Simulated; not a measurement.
Born–Oppenheimer molecular dynamics of GaH5SSi (8 atoms, charge 0, multiplicity 1). It starts at the highest image of a converged band, a first-order saddle point between two minima.

All numbers below come from RKS PBE/def2-SVP.

```json
{
 "ensemble": "NVE (velocity Verlet)",
 "time step": "0.5 fs",
 "steps asked": "200",
 "starting velocities drawn for": "100 K",
 "seed": "7866"
}
```

Frames 0.5 fs apart, positions in Å, forces in eV/Å.

Velocities at 65.0 fs (Å/ps):

```
Ga -2.51 -1.78 -2.46
Si 10.76 8.22 11.78
S -4.62 -4.13 -6.68
H 35.99 24.66 60.93
H -23.13 -10.83 -15.59
H 8.24 14.29 8.98
H 5.41 -10.60 2.44
H -5.86 7.81 -2.29
```

```xyz
8
Properties=species:S:1:pos:R:3:forces:R:3 time_fs=65.0 energy_less_start_eV=-0.956 T=1333
Ga -1.412 -0.564 -0.991 -0.30 -0.11 -0.13
Si 1.155 0.766 1.170 -1.44 1.37 0.26
S -0.505 -1.938 -2.176 0.16 0.01 0.00
H 1.439 -0.583 0.784 0.38 -1.28 -0.32
H -2.411 0.315 -0.202 0.08 0.11 0.09
H 2.388 1.589 1.341 0.05 0.09 0.02
H 0.209 1.367 0.085 0.59 -0.20 0.32
H 0.244 0.770 2.405 0.49 -0.01 -0.25
8
Properties=species:S:1:pos:R:3:forces:R:3 time_fs=65.5 energy_less_start_eV=-0.940 T=1312
Ga -1.413 -0.565 -0.992 -0.30 -0.13 -0.15
Si 1.160 0.770 1.175 -1.48 1.57 0.30
S -0.507 -1.940 -2.179 0.15 0.03 0.03
H 1.457 -0.573 0.814 0.43 -1.49 -0.39
H -2.422 0.310 -0.210 0.09 0.11 0.10
H 2.392 1.596 1.346 0.03 0.11 0.02
H 0.213 1.361 0.087 0.60 -0.21 0.32
H 0.241 0.774 2.404 0.48 0.01 -0.22
8
Properties=species:S:1:pos:R:3:forces:R:3 time_fs=66.0 energy_less_start_eV=-0.930 T=1300
Ga -1.414 -0.566 -0.994 -0.30 -0.15 -0.17
Si 1.165 0.774 1.181 -1.48 1.67 0.31
S -0.509 -1.942 -2.183 0.14 0.06 0.05
H 1.477 -0.565 0.843 0.45 -1.62 -0.43
H -2.434 0.305 -0.217 0.11 0.11 0.10
H 2.397 1.604 1.351 0.01 0.12 0.03
H 0.217 1.355 0.089 0.60 -0.21 0.29
H 0.240 0.778 2.402 0.47 0.03 -0.18
8
Properties=species:S:1:pos:R:3:forces:R:3 time_fs=66.5 energy_less_start_eV=-0.928 T=1298
Ga -1.416 -0.566 -0.995 -0.30 -0.17 -0.19
Si 1.170 0.779 1.187 -1.42 1.66 0.29
S -0.512 -1.944 -2.186 0.13 0.09 0.07
H 1.497 -0.562 0.871 0.46 -1.64 -0.43
H -2.445 0.300 -0.225 0.13 0.10 0.09
H 2.401 1.612 1.355 -0.02 0.12 0.03
H 0.224 1.349 0.092 0.58 -0.21 0.26
H 0.240 0.782 2.399 0.44 0.05 -0.12
8
Properties=species:S:1:pos:R:3:forces:R:3 time_fs=67.0 energy_less_start_eV=-0.936 T=1307
Ga -1.417 -0.567 -0.996 -0.30 -0.19 -0.21
Si 1.175 0.783 1.193 -1.32 1.53 0.25
S -0.514 -1.946 -2.189 0.12 0.11 0.10
H 1.519 -0.562 0.898 0.43 -1.54 -0.41
H -2.455 0.296 -0.232 0.15 0.10 0.09
H 2.405 1.620 1.360 -0.05 0.13 0.03
H 0.232 1.342 0.096 0.56 -0.20 0.21
H 0.241 0.786 2.397 0.41 0.06 -0.06
8
Properties=species:S:1:pos:R:3:forces:R:3 time_fs=67.5 energy_less_start_eV=-0.949 T=1324
Ga -1.418 -0.568 -0.997 -0.31 -0.21 -0.22
Si 1.180 0.788 1.199 -1.16 1.30 0.20
S -0.516 -1.948 -2.193 0.11 0.14 0.12
H 1.542 -0.567 0.924 0.38 -1.34 -0.38
H -2.466 0.291 -0.238 0.17 0.10 0.09
H 2.409 1.628 1.365 -0.07 0.13 0.03
H 0.240 1.334 0.100 0.52 -0.18 0.14
H 0.243 0.790 2.394 0.36 0.07 0.02
8
Properties=species:S:1:pos:R:3:forces:R:3 time_fs=68.0 energy_less_start_eV=-0.965 T=1344
Ga -1.419 -0.569 -0.999 -0.31 -0.23 -0.24
Si 1.185 0.793 1.205 -0.95 0.99 0.15
S -0.518 -1.950 -2.196 0.10 0.16 0.14
H 1.565 -0.574 0.950 0.30 -1.06 -0.33
H -2.475 0.287 -0.245 0.19 0.09 0.08
H 2.413 1.637 1.369 -0.10 0.13 0.03
H 0.251 1.326 0.104 0.47 -0.16 0.07
H 0.246 0.794 2.391 0.31 0.09 0.10
8
Properties=species:S:1:pos:R:3:forces:R:3 time_fs=68.5 energy_less_start_eV=-0.979 T=1362
Ga -1.421 -0.570 -1.000 -0.32 -0.25 -0.26
Si 1.189 0.798 1.211 -0.71 0.63 0.10
S -0.521 -1.952 -2.199 0.09 0.18 0.17
H 1.590 -0.584 0.974 0.20 -0.74 -0.28
H -2.485 0.283 -0.251 0.20 0.09 0.08
H 2.417 1.646 1.374 -0.13 0.12 0.03
H 0.262 1.318 0.109 0.41 -0.13 -0.01
H 0.249 0.799 2.388 0.25 0.10 0.18
8
Properties=species:S:1:pos:R:3:forces:R:3 time_fs=69.0 energy_less_start_eV=-0.988 T=1373
Ga -1.422 -0.571 -1.001 -0.32 -0.27 -0.28
Si 1.194 0.803 1.217 -0.44 0.25 0.06
S -0.523 -1.954 -2.203 0.08 0.21 0.19
H 1.614 -0.596 0.998 0.09 -0.39 -0.23
H -2.494 0.280 -0.257 0.22 0.08 0.08
H 2.420 1.655 1.379 -0.15 0.12 0.03
H 0.275 1.309 0.114 0.34 -0.10 -0.11
H 0.254 0.804 2.386 0.19 0.11 0.26
8
Properties=species:S:1:pos:R:3:forces:R:3 time_fs=69.5 energy_less_start_eV=-0.988 T=1373
Ga -1.423 -0.572 -1.002 -0.32 -0.29 -0.30
Si 1.198 0.808 1.223 -0.17 -0.13 0.04
S -0.525 -1.956 -2.206 0.07 0.23 0.21
H 1.639 -0.609 1.021 -0.03 -0.05 -0.19
H -2.502 0.276 -0.263 0.24 0.08 0.08
H 2.423 1.665 1.385 -0.17 0.11 0.03
H 0.288 1.301 0.118 0.27 -0.07 -0.21
H 0.258 0.809 2.385 0.12 0.12 0.34
8
Properties=species:S:1:pos:R:3:forces:R:3 time_fs=70.0 energy_less_start_eV=-0.981 T=1364
Ga -1.425 -0.573 -1.004 -0.32 -0.31 -0.32
Si 1.203 0.813 1.230 0.10 -0.48 0.04
S -0.527 -1.958 -2.209 0.06 0.26 0.23
H 1.664 -0.621 1.044 -0.14 0.28 -0.16
H -2.510 0.273 -0.269 0.26 0.08 0.08
H 2.426 1.674 1.390 -0.19 0.11 0.03
H 0.301 1.292 0.122 0.19 -0.04 -0.31
H 0.263 0.814 2.384 0.06 0.12 0.42
8
Properties=species:S:1:pos:R:3:forces:R:3 time_fs=70.5 energy_less_start_eV=-0.966 T=1345
Ga -1.426 -0.574 -1.005 -0.32 -0.34 -0.34
Si 1.207 0.818 1.236 0.36 -0.80 0.05
S -0.530 -1.960 -2.212 0.05 0.28 0.25
H 1.689 -0.633 1.066 -0.25 0.56 -0.14
H -2.518 0.270 -0.275 0.27 0.07 0.08
H 2.428 1.685 1.395 -0.21 0.10 0.02
H 0.316 1.282 0.125 0.11 -0.01 -0.41
H 0.268 0.820 2.385 0.00 0.13 0.48
```

Of the whole run (100 fs, mean temperature of the second half 1325 K): The conserved energy stayed within 0.098 meV per atom of its start (net change -0.084 meV per atom), so the integration is sound. The system heated up, since it started high on the potential surface and ran downhill. A run of 0.1 ps of so small a system gives no equilibrium averages. The orbitals stay closed-shell, which can raise the energy where a bond breaks towards radicals; this wasn't checked here.

Time of the run: 4.8 min on 2 threads of Arm Neoverse V1, on a shared host, peak memory 0.14 GiB.
